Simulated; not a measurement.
Ti(OiPr)2Cl2 (C₆H₁₄Cl₂O₂Ti): single points at one geometry.

```yaml
crystal:
  periodic: [false, false, false]
  atoms:
    - {symbol: Ti, position_ang: [-1.309333, -0.000707, -0.923465]}
    - {symbol: O, position_ang: [-1.088822, 0.970508, 0.525916]}
    - {symbol: C, position_ang: [-0.971363, 1.051323, 1.941598]}
    - {symbol: C, position_ang: [-0.303423, -0.216576, 2.477044]}
    - {symbol: C, position_ang: [-2.359239, 1.296072, 2.532217]}
    - {symbol: H, position_ang: [-0.316723, 1.929911, 2.153159]}
    - {symbol: H, position_ang: [-0.933555, -1.103387, 2.254018]}
    - {symbol: H, position_ang: [-0.165783, -0.151060, 3.574809]}
    - {symbol: H, position_ang: [0.690823, -0.368197, 2.010410]}
    - {symbol: H, position_ang: [-2.802136, 2.222606, 2.116267]}
    - {symbol: H, position_ang: [-3.030365, 0.447900, 2.285274]}
    - {symbol: H, position_ang: [-2.302969, 1.397706, 3.634497]}
    - {symbol: O, position_ang: [0.132313, -0.969577, -1.198301]}
    - {symbol: C, position_ang: [1.505080, -1.049651, -1.563705]}
    - {symbol: C, position_ang: [2.231810, 0.221580, -1.120581]}
    - {symbol: C, position_ang: [1.594768, -1.301039, -3.068288]}
    - {symbol: H, position_ang: [1.926123, -1.925034, -1.014459]}
    - {symbol: H, position_ang: [1.808052, 1.105284, -1.642848]}
    - {symbol: H, position_ang: [3.311967, 0.156974, -1.360134]}
    - {symbol: H, position_ang: [2.126738, 0.377869, -0.027951]}
    - {symbol: H, position_ang: [1.055613, -2.229718, -3.341260]}
    - {symbol: H, position_ang: [1.135067, -0.456096, -3.621031]}
    - {symbol: H, position_ang: [2.651893, -1.402360, -3.385661]}
    - {symbol: Cl, position_ang: [-1.540409, 1.342085, -2.686958]}
    - {symbol: Cl, position_ang: [-3.046106, -1.346426, -0.550567]}
basis:
  gaussian: {orbitals: def2-SVP, initial_orbitals: start.molden}
hamiltonian: {xc: pbe0, dispersion: d4}
scf: {omitted_lower_state_checks: [starts]}
output: {orbitals: {seedname: orbitals}}
```

The file start.molden holds the orbitals of an earlier run on this structure, at another level or in another basis.

```sh
$ dft run in.yaml --threads 2 --pin off --events-out ev --progress --plain --max-ram 32768MiB --backend cuda --devices 0, --max-vram 18GiB
```

Shortened log:

```
Functional definition: PBE0
2927 factors; their error is unknown
mean field evaluation 1: about -58667.7471 eV, gradient 1.1e1 eV
mean field evaluation 2: about -58668.0347 eV, gradient 2.0e-1 eV
mean field evaluation 4: about -58668.1763 eV, gradient 3.6e-4 eV
mean field -58668.17625330 eV, -2156.0157105906 hartree, gradient 2.0e-5 eV, S^2 0.000000; 0 other end points of the search recorded, 0 dependent functions left out
reference -58668.17632116 eV, -2156.0157130844 hartree; 61, 61 occupied and 188, 188 virtual orbitals, 2927 factors
Total energy: -58668.82860430 eV, -2156.0396840475 hartree
Checks for a lower state left out: starts
```

Hardware: 2 threads of AMD EPYC 7R13 on a shared host and a share (18 GiB) of an NVIDIA H100 80GB HBM3. Wall time 4.6 s, peak host memory 0.91 GiB.

Geometry: PBE-D4/def2-SVP.
